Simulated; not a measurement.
Results of a calculation; reference values are marked as such.
Species: U+. Configuration: [Rn] 5f3 7s2. Code: a radial shooting solver on a logarithmic mesh with Libxc functionals. Model: scalar-relativistic Kohn-Sham, MS2 meta-GGA, spin-unpolarised, spherical densities, finite nucleus; meta-GGA in the generalised Kohn-Sham scheme; Fermi nuclear charge, rms radius 5.8571 fm.

Unscreened Slater integrals over Kohn-Sham orbitals (hartree).

integral      value
F0(7s,7s)   0.24384
F0(7s,5f)   0.30366
G3(7s,5f)  0.023648
F0(7s,6p)   0.29638
G1(7s,6p)  0.030273
F0(7s,6s)   0.30355
G0(7s,6s)  0.012929
F0(5f,5f)   0.62962
F2(5f,5f)   0.30699
F4(5f,5f)   0.19790
F6(5f,5f)   0.14431
F0(5f,6p)   0.54170
F2(5f,6p)   0.25178
G2(5f,6p)   0.18424
G4(5f,6p)   0.13300
F0(5f,6s)   0.61462
G3(5f,6s)   0.20631
F0(6p,6p)   0.49781
F2(6p,6p)   0.27253
F0(6p,6s)   0.54319
G1(6p,6s)   0.33975
F0(6s,6s)   0.61022

Derived for the open shells (J is the average intra-shell exchange parameter used in DFT+U). 5f: F4/F2 = 0.645, F6/F2 = 0.470, J = (286 F2 + 195 F4 + 250 F6)/6435 = 0.02525 hartree.

The run behind this took 0.17 s on one thread (processor not recorded).
